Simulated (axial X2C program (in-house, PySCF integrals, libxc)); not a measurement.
# Which molecule has these constants?

Calculated with an in-house relativistic program for diatomic molecules, spin-free (one-electron X2C) or two-component (2c: spin–orbit coupling with atomic mean-field Coulomb and Gaunt terms, which also bring small scalar terms), in Dyall basis sets with cores contracted in-house; open shells are unrestricted.

A two-component PBE0 calculation in a Dyall 3-zeta basis gave Re = 1.805 Å, ωe = 1772.7 cm⁻¹, De = 2.59 eV, dipole magnitude 0.93 D, Ω = 2.

Which molecule is it?
A. TaH
B. VH
C. NbH
D. DbH

D. The others have TaH 1.772 Å and 1802.7 cm⁻¹ (Ω = 1); NbH 1.783 Å and 1707.7 cm⁻¹ (Ω = 1); VH 1.682 Å and 1659.1 cm⁻¹ (Ω = 4).

Each entry is the lowest single determinant of a limited PBE0 search at one distance. De goes to single-determinant-based atoms at the same level (for ions the charge split of lowest energy) and is withheld (n/a) where an atom does not fit its ground term or J level. Main or longest-lived isotopes. One determinant is a doubtful description, or other states lie close, for DbH, TaH, NbH, VH; these need not be ground states, and all values refer to the states named. Some open-shell Ω = 0 determinants are out of reach, so the Ω given for TaH, NbH, VH need not be the lowest component. With several unpaired electrons the Ω given is that of one determinant, not necessarily of the lowest component. The functionals have no current term, which raises determinants with orbital currents.

Cost: 4 timed runs behind this (inputs of 2 atoms) needed 4.4 to 14 s of wall time each, on one thread of various Arm Neoverse processors (where recorded). Some hosts were shared, so the times are rough.
